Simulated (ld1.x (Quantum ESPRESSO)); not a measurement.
Pseudopotential generation for Bk: TM, PBE, fully relativistic.

ld1.x (Quantum ESPRESSO) 7.5 was run on this input:

```
&input
   title='Bk', zed=97., rel=2, dft='PBE', iswitch=3,
   config='[Rn] 5f8.5 6d0.5 7s2 7p0', rel_dist='average',
   nld=7, rlderiv=4.45, eminld=-6.0, emaxld=5.0, deld=0.02
 /
 &inputp
   pseudotype=2, tm=.true., lloc=0,
   nlcc=.true., new_core_ps=.true.,
   file_pseudopw='Bk.UPF', file_wfcaegen='ae.wfc', file_wfcncgen='nc.wfc', file_beta='beta', file_chi='chi'
 /
4
6P  2  1   6.00   0.00  2.55  2.55  0.0
6D  3  2   0.50   0.00  4.10  4.10  0.0
5F  4  3   8.50   0.00  1.25  1.25  0.0
6S  1  0   2.00   0.00  1.45  1.45  0.0
 &test
   configts(1)='5f8.5 6s2 6p6 6d0.5 7s2 7p0'
 /
```

Command:

```bash
ld1.x < Bk.in > Bk.out
```

The program printed (shortened: banner, matrices, multipoles, cross overlaps and the repeated all-electron block are left out):

```
Program LD1 v.7.5
 classical turning point too close to mesh           7           0          -1
 classical turning point too close to mesh           7           1           1
 classical turning point too close to mesh           7           1          -2
 classical turning point too close to mesh           5           3           3
 classical turning point too close to mesh           5           3          -4
 classical turning point too close to mesh           6           2           2
 classical turning point too close to mesh           6           2          -3
 classical turning point too close to mesh           7           1           1
 classical turning point too close to mesh           7           1          -2
 state nlj           6           2   1.5000000000000000       not converged
 state nlj           6           2   2.5000000000000000       not converged
 state nlj           6           2   1.5000000000000000       not converged
 state nlj           6           2   2.5000000000000000       not converged
 state nlj           7           1   1.5000000000000000       not converged
 classical turning point too close to mesh           7           1          -2
     --------------------------- All-electron run ----------------------------

     Bk
     dirac relativistic calculation

     atomic number is 97.00
     dft =PBE   lsd =0 sic =0 latt =0  beta=0.20 tr2=1.0E-14
     Exchange-correlation= PBE
                           (   1   4   3   4   0   0   0)
     mesh =1295 r(mesh) =  99.51307 a.u. xmin = -7.00 dx = 0.01250
     1 Ry =  13.60569312 eV, c = 137.03599908

     n l j   nl                  e(Ry)          e(Ha)          e(eV)
     Spin orbit split results
     1 0 0.5 1S 1( 2.00)     -9702.7238     -4851.3619   -132012.2820
     2 0 0.5 2S 1( 2.00)     -1849.3792      -924.6896    -25162.0852
     2 1 0.5 2P 1( 2.00)     -1785.3913      -892.6957    -24291.4868
     2 1 1.5 2P 1( 4.00)     -1417.7120      -708.8560    -19288.9541
     3 0 0.5 3S 1( 2.00)      -474.7009      -237.3504     -6458.6345
     3 1 0.5 3P 1( 2.00)      -445.7807      -222.8904     -6065.1556
     3 1 1.5 3P 1( 4.00)      -359.8706      -179.9353     -4896.2889
     4 0 0.5 4S 1( 2.00)      -124.7063       -62.3532     -1696.7163
     4 1 0.5 4P 1( 2.00)      -111.5060       -55.7530     -1517.1159
     4 1 1.5 4P 1( 4.00)       -88.5130       -44.2565     -1204.2804
     3 2 1.5 3D 1( 4.00)      -315.3949      -157.6974     -4291.1656
     3 2 2.5 3D 1( 6.00)      -298.5412      -149.2706     -4061.8602
     5 0 0.5 5S 1( 2.00)       -28.3916       -14.1958      -386.2876
     5 1 0.5 5P 1( 2.00)       -23.0741       -11.5370      -313.9389
     5 1 1.5 5P 1( 4.00)       -17.2909        -8.6454      -235.2546
     4 2 1.5 4D 1( 4.00)       -67.9157       -33.9579      -924.0408
     4 2 2.5 4D 1( 6.00)       -63.7754       -31.8877      -867.7086
     6 0 0.5 6S 1( 2.00)        -4.1146        -2.0573       -55.9826
     5 2 1.5 5D 1( 4.00)        -9.5734        -4.7867      -130.2523
     5 2 2.5 5D 1( 6.00)        -8.7127        -4.3563      -118.5421
     4 3 2.5 4F 1( 6.00)       -36.6481       -18.3241      -498.6234
     4 3 3.5 4F 1( 8.00)       -35.5217       -17.7608      -483.2971
     6 1 0.5 6P 1( 2.00)        -2.5517        -1.2759       -34.7178
     6 1 1.5 6P 1( 4.00)        -1.6412        -0.8206       -22.3299
     5 3 2.5 5F 1( 3.64)        -0.4619        -0.2309        -6.2839
     5 3 3.5 5F 1( 4.86)        -0.3515        -0.1757        -4.7821
     6 2 1.5 6D 1( 0.20)        -0.1295        -0.0647        -1.7614
     6 2 2.5 6D 1( 0.30)        -0.0930        -0.0465        -1.2652
     7 0 0.5 7S 1( 2.00)        -0.3182        -0.1591        -4.3298
     7 1 0.5 7P 1( 0.00)        -0.1111        -0.0556        -1.5121
     7 1 1.5 7P 1( 0.00)        -0.0665        -0.0332        -0.9044
     Averaged results
     1 0     1S 1( 2.00)     -9702.7238     -4851.3619   -132012.2820
     2 0     2S 1( 2.00)     -1849.3792      -924.6896    -25162.0852
     2 1     2P 1( 6.00)     -1540.2718      -770.1359    -20956.4650
     3 0     3S 1( 2.00)      -474.7009      -237.3504     -6458.6345
     3 1     3P 1( 6.00)      -388.5073      -194.2537     -5285.9111
     4 0     4S 1( 2.00)      -124.7063       -62.3532     -1696.7163
     4 1     4P 1( 6.00)       -96.1773       -48.0887     -1308.5589
     3 2     3D 1(10.00)      -305.2827      -152.6413     -4153.5823
     5 0     5S 1( 2.00)       -28.3916       -14.1958      -386.2876
     5 1     5P 1( 6.00)       -19.2186        -9.6093      -261.4827
     4 2     4D 1(10.00)       -65.4315       -32.7158      -890.2415
     6 0     6S 1( 2.00)        -4.1146        -2.0573       -55.9826
     5 2     5D 1(10.00)        -9.0570        -4.5285      -123.2262
     4 3     4F 1(14.00)       -36.0045       -18.0022      -489.8655
     6 1     6P 1( 6.00)        -1.9447        -0.9724       -26.4592
     5 3     5F 1( 8.50)        -0.3988        -0.1994        -5.4257
     6 2     6D 1( 0.50)        -0.1076        -0.0538        -1.4637
     7 0     7S 1( 2.00)        -0.3182        -0.1591        -4.3298
     7 1     7P 1( 0.00)        -0.0814        -0.0407        -1.1070

     final scf error:  6.9E-15 reached in  38 iterations

     Etot =  -64458.145652 Ry,  -32229.072826 Ha, -876997.749024 eV

     Ekin =   81751.283359 Ry,   40875.641680 Ha, 1112282.873797 eV
     Encl = -168985.760299 Ry,  -84492.880150 Ha,-2299168.396785 eV
     Eh   =   23834.531195 Ry,   11917.265598 Ha,  324285.317175 eV
     Exc  =   -1058.199908 Ry,    -529.099954 Ha,  -14397.543211 eV

     normalization and overlap integrals

     s(1S/1S) =  1.000000  <r> =   0.0126  <r2> =    0.0002  r(max) =   0.0074
     s(2S/2S) =  1.000000  <r> =   0.0519  <r2> =    0.0033  r(max) =   0.0445
     s(2P/2P) =  1.000000  <r> =   0.0418  <r2> =    0.0022  r(max) =   0.0322
     s(2P/2P) =  1.000000  <r> =   0.0527  <r2> =    0.0034  r(max) =   0.0408
     s(3S/3S) =  1.000000  <r> =   0.1356  <r2> =    0.0212  r(max) =   0.1256
     s(3P/3P) =  1.000000  <r> =   0.1270  <r2> =    0.0190  r(max) =   0.1165
     s(3P/3P) =  1.000000  <r> =   0.1467  <r2> =    0.0250  r(max) =   0.1354
     s(4S/4S) =  1.000000  <r> =   0.2933  <r2> =    0.0973  r(max) =   0.2795
     s(4P/4P) =  1.000000  <r> =   0.2909  <r2> =    0.0965  r(max) =   0.2760
     s(4P/4P) =  1.000000  <r> =   0.3288  <r2> =    0.1228  r(max) =   0.3128
     s(3D/3D) =  1.000000  <r> =   0.1261  <r2> =    0.0187  r(max) =   0.1041
     s(3D/3D) =  1.000000  <r> =   0.1317  <r2> =    0.0202  r(max) =   0.1095
     s(5S/5S) =  1.000000  <r> =   0.6013  <r2> =    0.4044  r(max) =   0.5771
     s(5P/5P) =  1.000000  <r> =   0.6218  <r2> =    0.4344  r(max) =   0.5917
     s(5P/5P) =  1.000000  <r> =   0.7020  <r2> =    0.5532  r(max) =   0.6622
     s(4D/4D) =  1.000000  <r> =   0.3234  <r2> =    0.1205  r(max) =   0.2975
     s(4D/4D) =  1.000000  <r> =   0.3344  <r2> =    0.1286  r(max) =   0.3089
     s(6S/6S) =  1.000000  <r> =   1.3252  <r2> =    1.9639  r(max) =   1.2066
     s(5D/5D) =  1.000000  <r> =   0.7735  <r2> =    0.6795  r(max) =   0.7049
     s(5D/5D) =  1.000000  <r> =   0.8012  <r2> =    0.7292  r(max) =   0.7318
     s(4F/4F) =  1.000000  <r> =   0.3190  <r2> =    0.1186  r(max) =   0.2593
     s(4F/4F) =  1.000000  <r> =   0.3243  <r2> =    0.1224  r(max) =   0.2659
     s(6P/6P) =  1.000000  <r> =   1.4807  <r2> =    2.4704  r(max) =   1.3169
     s(6P/6P) =  1.000000  <r> =   1.7495  <r2> =    3.4616  r(max) =   1.5300
     s(5F/5F) =  1.000000  <r> =   1.1959  <r2> =    1.7820  r(max) =   0.8828
     s(5F/5F) =  1.000000  <r> =   1.2427  <r2> =    1.9470  r(max) =   0.9051
     s(6D/6D) =  1.000000  <r> =   3.2560  <r2> =   13.1845  r(max) =   2.2262
     s(6D/6D) =  1.000000  <r> =   3.6292  <r2> =   16.5623  r(max) =   2.3996
     s(7S/7S) =  1.000000  <r> =   3.8690  <r2> =   17.0180  r(max) =   3.2798
     s(7P/7P) =  1.000000  <r> =   5.3111  <r2> =   32.6951  r(max) =   4.2643
     s(7P/7P) =  1.000000  <r> =   6.4818  <r2> =   48.7694  r(max) =   5.1438

     ------------------------ End of All-electron run ------------------------

     --------------------- Generating NC pseudopotential ---------------------

      Generating local pot.: lloc=0, matching radius rcloc =   1.4500

      Computing core charge for nlcc:

       r > 0.91 : true rho core
      Core charge pseudized with two Bessel functions
      Integrated core pseudo-charge :  32.51

     Fully relativistic calculation: |psi|^2

     Wfc 6P LC norm =  0.99971148 SC norm =  0.00028852 missing  0.00000000

     Wfc 6P LC norm =  0.99979475 SC norm =  0.00020524 missing  0.00000001

     Wfc 6D LC norm =  0.99993959 SC norm =  0.00006040 missing  0.00000001

     Wfc 6D LC norm =  0.99995141 SC norm =  0.00004719 missing  0.00000140

     Wfc 5F LC norm =  0.99956061 SC norm =  0.00043939 missing  0.00000000

     Wfc 5F LC norm =  0.99958483 SC norm =  0.00041514 missing  0.00000002

      Wfc   6P  rcut= 2.523  Using Troullier-Martins method

      Wfc   6P  rcut= 2.523  Using Troullier-Martins method

      Wfc   6D  rcut= 4.056  Using Troullier-Martins method

      Wfc   6D  rcut= 4.056  Using Troullier-Martins method

      Wfc   5F  rcut= 1.253  Using Troullier-Martins method

      Wfc   5F  rcut= 1.253  Using Troullier-Martins method

     ------------------- End of pseudopotential generation -------------------

 classical turning point too close to mesh           7           0          -1
 classical turning point too close to mesh           7           1           1
 classical turning point too close to mesh           7           1          -2
 classical turning point too close to mesh           5           3           3
 classical turning point too close to mesh           5           3          -4
 classical turning point too close to mesh           6           2           2
 classical turning point too close to mesh           6           2          -3
 classical turning point too close to mesh           7           1           1
 classical turning point too close to mesh           7           1          -2
 state nlj           6           2   1.5000000000000000       not converged
 state nlj           6           2   2.5000000000000000       not converged
 state nlj           6           2   1.5000000000000000       not converged
 state nlj           6           2   2.5000000000000000       not converged
 state nlj           7           1   1.5000000000000000       not converged
 classical turning point too close to mesh           7           1          -2
     Computing logarithmic derivative in   4.45514
     Computing logarithmic derivative in   4.45514
     Computing the partial wave expansion
       no projector for channel:   0
     R is outside the sphere for l=    1 j= 0.50
     R is outside the sphere for l=    1 j= 1.50
     R is outside the sphere for l=    2 j= 1.50
     R is outside the sphere for l=    2 j= 2.50
     R is outside the sphere for l=    3 j= 2.50
     R is outside the sphere for l=    3 j= 3.50

     ---------------------- Testing the pseudopotential ----------------------

     Bk
     dirac relativistic calculation

     atomic number is 97.00   valence charge is 19.00
     dft =PBE   lsd =0 sic =0 latt =0  beta=0.20 tr2=1.0E-14
     mesh =1295 r(mesh) =  99.51307 xmin = -7.00 dx = 0.01250

     n l  j  nl             e AE (Ry)       e PS (Ry)    De AE-PS (Ry)
     4 3 2.5 5F   1( 3.64)       -0.46186       -0.46172       -0.00014
     4 3 3.5 5F   1( 4.86)       -0.35148       -0.35151        0.00003
     1 0 0.5 6S   1( 2.00)       -4.11465       -4.11469        0.00004
     2 1 0.5 6P   1( 2.00)       -2.55171       -2.55171       -0.00000
     2 1 1.5 6P   1( 4.00)       -1.64122       -1.64122        0.00000
     3 2 1.5 6D   1( 0.20)       -0.12946       -0.12946       -0.00000
     3 2 2.5 6D   1( 0.30)       -0.09299       -0.09299        0.00000
     2 0 0.5 7S   1( 2.00)       -0.31823       -0.32358        0.00535  !
     3 1 0.5 7P   1( 0.00)       -0.11113       -0.11417        0.00304
     3 1 1.5 7P   1( 0.00)       -0.06647       -0.06810        0.00163

     eps = 6.8E-15  iter = 26

     Etot =  -64458.145652 Ry,  -32229.072826 Ha, -876997.749024 eV
     Etotps =  -327.885452 Ry,    -163.942726 Ha,   -4461.108840 eV

     Ekin =     151.175491 Ry,      75.587745 Ha,    2056.847335 eV
     Encl =    -449.250444 Ry,    -224.625222 Ha,   -6112.363673 eV
     Ehrt =     203.867834 Ry,     101.933917 Ha,    2773.763193 eV
     Ecxc =    -137.038885 Ry,     -68.519442 Ha,   -1864.509013 eV
     (Ecc =    -104.232168 Ry,     -52.116084 Ha,   -1418.150886 eV)
     Epseu=     -96.639449 Ry,     -48.319724 Ha,   -1314.846682 eV

     ---------------------- End of pseudopotential test ----------------------
```

A Bessel basis up to 400 Ry misses an occupied level by 0.87 Ry, so cutoffs and ghosts were not judged. ld1.x takes every shell without a wave as core, so the model core holds the 7s electrons as well and exchange and correlation see them twice. This cancels in the reference configuration, but the file is broken for other ones, and its errors say nothing about a proper core correction.

Generation and configuration tests took about 3.9 s on one core of a shared server CPU.
